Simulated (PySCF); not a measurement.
A PySCF script (with the pyscf-properties extension) for the NMR shieldings of `FB(F)BSC(F)=C(F)F`, C2HB2F5S, on a GFN2-xTB geometry:

```python
import basis_set_exchange as bse
import numpy as np
from pyscf import gto, dft
from pyscf.prop import nmr

atoms = """
F     3.688218    0.777885   -0.554388
B     2.889010   -0.215715   -0.202108
F     3.514691   -1.381238   -0.223342
B     1.293822   -0.011770    0.277889
S    -0.010670   -0.113020   -0.897983
C    -1.499837    0.165419    0.040216
F    -1.395114    0.491146    1.332701
C    -2.710838    0.068308   -0.507403
F    -2.919067   -0.248315   -1.772532
F    -3.852308    0.270973    0.129641
H     1.007518    0.198997    1.391266
"""
names = dict.fromkeys(["F", "B", "S", "C", "H"], "pcSseg-1")
basis = {el: gto.basis.parse(bse.get_basis(n, elements=[el], fmt="nwchem")) for el, n in names.items()}
mol = gto.M(atom=atoms, basis=basis, charge=0, verbose=0)
mf = dft.RKS(mol, xc="PBE0")
mf.grids.level = 2
mf.grids.alignment = dft.numint.BLKSIZE   # the property module wants whole blocks of grid points
mf.conv_tol = 1e-9
mf.kernel()

calc = nmr.RKS(mf)   # GIAO
C = mf.mo_coeff
Co = C[:, mf.mo_occ > 0]
resp = mf.gen_response(singlet=True, hermi=2)
def vind(x):   # induced exchange potential for any number of trial vectors
    d = np.einsum("pi,xij,qj->xpq", C, 2 * x.reshape(-1, C.shape[1], Co.shape[1]), Co, optimize=True)
    return np.einsum("xpq,pi,qj->xij", resp(d - d.transpose(0, 2, 1)), C, Co, optimize=True).ravel()
mo1, _ = nmr.rhf.solve_mo1(calc, with_cphf=vind)
sigma = calc.kernel(mo1)
for i, s in enumerate(sigma):   # ppm
    print("%2d %-2s %9.2f" % (i, mol.atom_pure_symbol(i), np.trace(s) / 3))
```

Question: Give the expected output.

Answer: 
```
 0 F     204.02
 1 B      69.54
 2 F     204.29
 3 B      41.15
 4 S     312.00
 5 C      49.68
 6 F     353.67
 7 C      20.64
 8 F     286.16
 9 F     264.66
10 H      23.90
```

These numbers come from an equivalent density-fitted implementation of the same equations, which agrees with the script to about 0.01 ppm for H and up to a few tenths of a ppm for heavy atoms, so last digits may differ.

Size and cost of the density-fitted run: 182 basis functions, 34 s wall time on 1 thread of an Arm Neoverse V1, shared host; peak memory 0.75 GiB.
